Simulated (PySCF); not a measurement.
**A parent and its derivatives**

Computed with TDDFT CAM-B3LYP/def2-SVPD, vertical, gas phase, core orbitals frozen in the response (PySCF 2.14.0, density-fitted response routines). Geometries: PBE0-D3(BJ)/def2-SVP; one conformer of each isolated species. Triplets are in the Tamm–Dancoff approximation. 'Strongest' means the level of largest summed f among the lowest 15 singlets; it needn't be the same kind of state in each.

Parent: `CC1=CC(C)=[NH]->[Cu]2(<-[CH2]=[CH]->2[Si](C)(C)C)[O]1`, with lowest singlet excitation energy 4.60 eV, lowest triplet energy 3.16 eV, oscillator strength of the strongest level 0.32, LUMO energy 0.53 eV. Its spectrum: 4.60 eV (f 0.115); 4.65 eV (f 0.078); 4.85 eV (f 0.011); 5.06 eV (f 0.041); 5.33 eV (f 0.009).

Task: Give the shifts from the parent for: donor: vtms to PH3 (`CC1=CC(C)=[NH]->[Cu](<-[PH3])[O]1`); donor: vtms to CO (`CC1=CC(C)=[NH]->[Cu](<-[C-]#[O+])[O]1`); donor: vtms to SMe2 (`CC1=CC(C)=[NH]->[Cu]([O]1)<-[S](C)C`); donor: vtms to C3H6 (`CC1=CC(C)=[NH]->[Cu]2(<-[CH2]=[CH]->2C)[O]1`).

Result: 

```
             change                                       SMILES  Δ S1 (eV)  Δ T1 (eV)  Δ f (strongest)  Δ LUMO (eV)
 donor: vtms to PH3            CC1=CC(C)=[NH]->[Cu](<-[PH3])[O]1      -0.34      -0.05            -0.10        +0.09
  donor: vtms to CO        CC1=CC(C)=[NH]->[Cu](<-[C-]#[O+])[O]1      -0.87      -0.02            -0.13        -1.03
donor: vtms to SMe2          CC1=CC(C)=[NH]->[Cu]([O]1)<-[S](C)C      -0.76      -0.10            -0.12        +0.07
donor: vtms to C3H6  CC1=CC(C)=[NH]->[Cu]2(<-[CH2]=[CH]->2C)[O]1      +0.01      -0.01            -0.10        +0.05
```

S1 falls most with donor: vtms to CO (-0.87 eV), and none raises it by more than 0.03 eV. S1 is simply the lowest singlet of each species and needn't be the same kind of state throughout. Over these 4 changes the shifts of S1 and of the HOMO–LUMO gap correlate with r = 0.87.

Run times: 5 timed runs behind this (TDDFT CAM-B3LYP/def2-SVPD; inputs of 18 to 34 atoms) needed 67 s to 4.6 min of wall time each (median 2.7 min), on 2 threads of various AMD EPYC and Intel Xeon processors. The hosts were shared with other jobs.
